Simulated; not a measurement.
Computed with an electronic-structure code on PBE0-D4/def2-TZVP structures; ΔE is electronic, products minus reactants. CCSD(T)/CBS adds triple-zeta CCSD(T) − MP2 to the extrapolated MP2 energy (def2 sets, frozen cores). DFT in def2-TZVPP. B3LYP here is the variant with VWN-RPA as its local correlation; programs differ in this.

Reaction (cleavage of the Si–Si bond): `[SiH3][SiH]1CC1` + `[SiH3]C1=CN1` → `[SiH3]C1=CN1[SiH3]` + `C1C[SiH2]1`

```csv
level,ΔE (kJ/mol)
B3LYP-D4,-18.1
ωB97M-V,-17.8
PBE0,-0.3
B3LYP,-15.3
MP2/def2-TZVPP,-22.5
CCSD/def2-TZVPP,-13.6
HF/def2-QZVPP,-27.5
SCS-MP2/def2-QZVPP,-24.4
```

**Question.** What does CCSD(T)/CBS give? (Best estimate.)

**Answer.** The program gave: -14.7 kJ/mol. The listed levels differ from it by -3.4, -3.1, 14.4, -0.6, -7.8, 1.1, -12.8, -9.7 kJ/mol.

Largest T1 diagnostic among the species: 0.014.

In def2-TZVPP, CCSD(T) changes the Hartree–Fock value by +12.4 kJ/mol (the triples alone add +0.2 kJ/mol) and MP2 changes it by +3.4 kJ/mol.

CCSD(T)/CBS has its own doubt, a few kJ/mol and more with outer-core shells, so smaller differences from it don't rank the levels.

Wall times of runs on species here (9 to 12 atoms): PBE0-D4/def2-TZVPP single point (4 runs), 2.5 to 4.7 s each on 2 to 4 threads; PBE0-D4/def2-TZVP vibrational analysis (2 runs), 1.8 to 2.1 min each on 2 threads. They ran on various Arm Neoverse and Intel Xeon processors. The hosts were shared with other jobs. The program was a development build.
